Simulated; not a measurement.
Xe III, configuration [Kr] 4d8 5s2 5p6 (not the ground configuration).

Method: non-relativistic Kohn-Sham, TASK exchange with Perdew-Wang LDA correlation, spin-polarised, spherical densities, point nucleus; open shells are filled with parallel spins first (spin-orbit coupling, left out, can overturn this in heavy ions); meta-GGA in the generalised Kohn-Sham scheme; relativity is left out, which matters for an element this heavy; computed with a radial shooting solver on a logarithmic mesh with Libxc functionals.

Energy parts (hartree):
part                        energy
total                  -7227.38325
kinetic                 7223.72819
electron-nucleus      -17078.52294
Hartree                 2805.81643
exchange-correlation    -178.40494

Orbitals (lengths in bohr, moments of r in powers of bohr; r(90%) holds 90 % of the orbital's charge):
orbital,occ.,eigenvalue (hartree),r(90%),<r^4>
1s up,1,-1213.625,0.0501,2.851e-06
1s down,1,-1213.624,0.0501,2.851e-06
2s up,1,-186.3114,0.186,0.0005037
2s down,1,-186.2657,0.186,0.0005037
2p up,3,-175.3438,0.167,0.0003270
2p down,3,-175.3093,0.167,0.0003269
3s up,1,-39.56309,0.470,0.02078
3s down,1,-39.54258,0.469,0.02074
3p up,3,-34.92553,0.465,0.01977
3p down,3,-34.90155,0.465,0.01973
3d up,5,-26.29606,0.440,0.01578
3d down,5,-26.25762,0.440,0.01575
4s up,1,-8.37248,1.06,0.5556
4s down,1,-8.26019,1.06,0.5572
4p up,3,-6.68284,1.11,0.6697
4p down,3,-6.56761,1.12,0.6739
4d up,5,-3.74743,1.26,1.101
4d down,3,-3.62959,1.27,1.131
5s up,1,-1.61035,2.53,17.83
5s down,1,-1.58304,2.56,18.61
5p up,3,-1.14068,2.83,27.62
5p down,3,-1.12476,2.86,28.78

The highest occupied level is 5p down at -30.606 eV. Summed over all electrons, <r^2> = 47.00 bohr^2, which gives a Langevin (diamagnetic) susceptibility term of -37.2 x 10^-6 cm^3/mol. The spin density at the nucleus is 0.928 e/bohr^3 (1s -0.058, 2s -1.077, 3s -0.030, 4s 0.085, 5s 2.008).

Empty levels of this run are not shown, since the potential may be unsettled where no density lies.

The calculation behind this took 0.26 s (wall time) on one thread (processor not recorded).
